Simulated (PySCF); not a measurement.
Isomers of C4H12GeSi, from PBE0-D3(BJ)/def2-SVP geometry optimisation, gas phase in PySCF 2.14.0. One conformer each, no zero-point energy, no frequencies.

Problem. Which is lower in electronic energy at this level?
A. `[SiH3:1][CH2:2][GeH2:3][CH:4]1[CH2:5][CH2:6]1` with Si1–C2–Ge3–C4 51°, C2–Ge3–C4–C5 -84°: A = 2514, B = 1287, C = 915.2 MHz, dipole 0.71 D
B. `[GeH3:1][CH2:2][SiH2:3][CH:4]1[CH2:5][CH2:6]1` with Ge1–C2–Si3–C4 -51°, C2–Si3–C4–C5 85°: A = 3192, B = 928.1, C = 761.7 MHz, dipole 0.66 D

Solution. B. That is `[CH2]([GeH3])[SiH2]C1CC1`, 3.7 kcal/mol below the other.

```
                   SMILES                                  mapped SMILES       E (Eh)  relative (kcal/mol)  relative (kJ/mol)  dipole (D)
   [GeH3][CH2][SiH2]C1CC1  [GeH3:1][CH2:2][SiH2:3][CH:4]1[CH2:5][CH2:6]1  -2525.08355                  0.0                0.0        0.66
[SiH3][CH2][GeH2][CH]1CC1  [SiH3:1][CH2:2][GeH2:3][CH:4]1[CH2:5][CH2:6]1  -2525.07771                  3.7               15.3        0.71
```

Timing: of two timed runs behind this (PBE0-D3(BJ)/def2-SVP geometry optimisation; inputs of 18 atoms), the shorter took 2.6 min of wall time and the longer 4.1 min, on one thread of Arm Neoverse N1 or Arm Neoverse V2. The hosts were shared, so the times are rough.
